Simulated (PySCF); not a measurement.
H5AlGeO2, singlet, at a GFN2-xTB geometry (such geometries of metal compounds can be far from the true shape), atoms displaced at random by about 0.08 Å a coordinate.

Here is a job for PySCF.
```python
from pyscf import gto, scf, dft

mol = gto.M(
    atom='''
Al   -0.902463    0.076593    0.336763
Ge    1.115125   -0.308013   -0.512587
H     1.561380   -1.619377   -0.966550
H     1.605313    0.358804   -1.692879
H     2.413943    0.297726    0.331296
O    -1.166704   -0.642169    1.885823
H    -1.550570   -1.097397    2.711336
O    -1.935369    1.289076   -0.451726
H    -2.812776    1.767061   -0.967759
''',
    basis='sto-3g',
    charge=0,
    spin=0,
    verbose=4,
)

mf = dft.RKS(mol)
mf.xc = 'pbe0'
mf.kernel()
g = mf.nuc_grad_method()
grad = g.kernel()
```

Q: What does this run give for the Mulliken (on the basis functions themselves) charges in atom order, total energy, nuclear repulsion energy, HOMO-LUMO gap, HOMO energy?

A: 
| Property | Value |
|---|---|
| Mulliken (on the basis functions themselves) charges in atom order | Al1 0.89, Ge2 -0.02, H3 -0.07, H4 -0.08, H5 -0.07, O6 -0.50, H7 0.18, O8 -0.47, H9 0.14 |
| total energy | -2443.4192 Eh |
| nuclear repulsion energy | 322.7007 Eh |
| HOMO-LUMO gap | 6.87 eV |
| HOMO energy | -2.59 eV |
